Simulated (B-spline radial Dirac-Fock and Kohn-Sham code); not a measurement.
Subshell photoionisation cross sections of Md⁵⁺ against photon energy

System: the Md⁵⁺ ion in the configuration [Rn] 5f10.

These are calculated numbers from a radial finite-basis atomic code; the model is a relativistic central-field model (Hartree-Slater potential of the initial state, Latter tail, multipole expansion of the photon field, Dirac-Fock thresholds). Values are in kb per electron; a dash marks an energy below the computed threshold. Values for outer subshells far above threshold carry numerical ripple of a few per cent.

| hν (eV) | 3p1/2 | 4d5/2 | 4f5/2 | 5p1/2 | 5f5/2 |
| --- | --- | --- | --- | --- | --- |
| 400 | – | – | – | – | 32.4 |
| 748 | – | – | 200 | 9.48 | 29.8 |
| 800 | – | – | 257 | 8.50 | 27.4 |
| 882 | – | – | 233 | 7.43 | 23.9 |
| 2660 | – | 19.3 | 16.0 | 2.46 | 1.99 |
| 2984.4 | – | 15.5 | 11.2 | 2.15 | 1.43 |
| 5414.7 | – | 4.14 | 1.54 | 0.952 | 0.217 |
| 7180 | 6.23 | 2.02 | 0.556 | 0.619 | 0.0818 |
| 8047.8 | 5.54 | 1.49 | 0.363 | 0.512 | 0.0542 |
| 15200 | 2.13 | 0.231 | 0.0298 | 0.161 | 0.00471 |
| 22162.9 | 1.03 | 0.0686 | 0.00619 | 0.0744 | 0.00100 |
| 58000 | 0.114 | 0.00236 | 9.29e-05 | 0.00818 | 1.56e-05 |
| 80000 | 0.0509 | 0.000722 | 2.23e-05 | 0.00366 | 3.77e-06 |
| 82000 | 0.0477 | 0.000659 | 2.00e-05 | 0.00344 | 3.38e-06 |
| 119000 | 0.0181 | 0.000165 | 3.88e-06 | 0.00132 | 6.64e-07 |

At 119000 eV the multipoles beyond E1 give 28.1 % of 3p1/2, 58.7 % of 4d5/2, 75.1 % of 4f5/2, 27.8 % of 5p1/2, 74.9 % of 5f5/2.
